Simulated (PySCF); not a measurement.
**Ionisation energy of At²⁺ by level of theory**

At²⁺ [Xe] 4f14 5d10 6s2 6p3 (4S) → At³⁺ [Xe] 4f14 5d10 6s2 6p2 (3P), as a difference of total energies. Calculation: PySCF 2.14, in def2-TZVPPD with the def2 core potential (60 electrons); scalar relativity through the core potential. Correlated levels: valence and next inner shell: nothing frozen outside the core potential. The calculations carry no spin-orbit coupling.

```csv
method,ionisation energy (eV),difference from reference (eV)
UHF,28.239,+1.659
MP2 (valence and next inner shell),28.828,+2.248
SCS-MP2 (valence and next inner shell),28.648,+2.068
CCSD (valence and next inner shell),28.706,+2.126
CCSD(T) (valence and next inner shell),28.733,+2.153
```

Reference: 26.58 ± 0.05 eV (semi-empirical (NIST evaluation); NIST Atomic Spectra Database, ionization energies).

Spin-orbit coupling is strong in these open shells (close to jj coupling). The scalar numbers leave it out and a first-order estimate fails, so it can dominate the gap to the real levels.

Errors of the correlated levels include the incompleteness of this basis.
